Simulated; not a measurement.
Reactions of AsH₆NSi (`N[AsH][SiH3]`).

Gas-phase electronic energies from the program, PBE0-D4/def2-TZVP geometries. CBS: MP2 limit from def2 TZ/QZ plus the TZ coupled-cluster correction, frozen cores. This one scheme is used for every species, atoms too. Functionals use def2-TZVPP. B3LYP here is the variant with VWN-RPA as its local correlation; programs differ in this. No spin–orbit coupling; open shells (•) take unrestricted orbitals. Spin–orbit coupling would lower the free atoms: a little for Si. Bonds to As are less sure, by a few kJ/mol each and by 10 to 20 or more in all where they break to atoms, as the def2 sets lack core-valence functions. Scalar relativity is left out up to krypton. One conformer a species, not always the lowest.

| reaction | CCSD(T)/CBS(def2) (kJ/mol) |
| --- | --- |
| `N[AsH][SiH3]` → As• + 6 H• + N• + Si• | ? |
| `N[AsH][SiH3]` + H₂ → `[SiH3][AsH2]` + NH₃ | -69 |
| `N[AsH][SiH3]` + ethane → `CC[AsH]N` + SiH₄ | 43 |
| `N[AsH][SiH3]` + CH₃NH₂ → `CN[AsH]N` + SiH₄ | ? |
| `N[AsH][SiH3]` + `[NH2][Al]([OH])[CH2][SiH3]` → `[SiH3]C[AsH][SiH3]` + `[NH2][Al]([NH2])[OH]` | -87 |
| `N[AsH][SiH3]` + H₂O → `O[AsH][SiH3]` + NH₃ | -3 |
| `N[AsH][SiH3]` + `C[SiH3]` → `[SiH3]C[AsH][SiH3]` + NH₃ | ? |
| `N[AsH][SiH3]` + H₂S → `N[AsH]S` + SiH₄ | -7 |
| `N[AsH][SiH3]` + `[SiH3]S` → `[SiH3]S[AsH][SiH3]` + NH₃ | -73 |

(1) Fill in the missing values. (An estimate is asked.)

Largest T1 diagnostic: 0.012, for `O[AsH][SiH3]`.

Results:

(1) The calculation gave: `N[AsH][SiH3]` → As• + 6 H• + N• + Si•: +2558.1 kJ/mol; `N[AsH][SiH3]` + CH₃NH₂ → `CN[AsH]N` + SiH₄: +39.5 kJ/mol; `N[AsH][SiH3]` + `C[SiH3]` → `[SiH3]C[AsH][SiH3]` + NH₃: -19.0 kJ/mol.

Wall-clock times of runs on species here (2 to 13 atoms): PBE0-D4/def2-TZVPP single point (19 runs), 0.05 to 6 s each; PBE0-D4/def2-TZVP vibrational analysis (16 runs), 0.15 s to 3.4 min each. They ran on 2 to 4 threads of various AMD EPYC and Arm Neoverse processors (where recorded). Some hosts were shared with other jobs. The program was a development build.
